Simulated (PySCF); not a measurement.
Al(Cl)3(HOMe) (CH4AlCl3O), SMILES CO.[Cl][Al]([Cl])[Cl] (of its parts, which are bonded in the computed structure), neutral, multiplicity 1. Atoms are numbered in the order given.

```xyz
10

Al     0.0690    -0.1242     0.2948
Cl    -0.0582     1.9198     0.8581
Cl     1.9602    -1.0589     0.5467
Cl    -1.6946    -1.2582     0.5681
C     -0.6932     0.8521    -2.4261
O      0.1756     0.0182    -1.6289
H     -0.4738     1.9128    -2.2418
H     -1.7150     0.6181    -2.1039
H     -0.5693     0.5911    -3.4851
H      1.0904    -0.0113    -1.9529
```

Geometry: B3LYP-D3(BJ)/def2-SVP. The structure was generated by enumeration; whether it is a known compound was not checked.

Method: PySCF with M06-2X/def2-TZVP.

ESP charges are fitted to the potential on shells at 1.4 to 2.0 van der Waals radii. Atomic charges (e):

```
atom  ESP fit  Löwdin    IAO
----  -------  ------  -----
Al1      0.48   -1.29   0.97
Cl2     -0.26    0.26  -0.41
Cl3     -0.27    0.26  -0.41
Cl4     -0.23    0.27  -0.39
C5      -0.16   -0.29  -0.20
O6      -0.45    0.19  -0.49
H7       0.12    0.12   0.17
H8       0.16    0.13   0.18
H9       0.15    0.12   0.17
H10      0.46    0.23   0.40
```
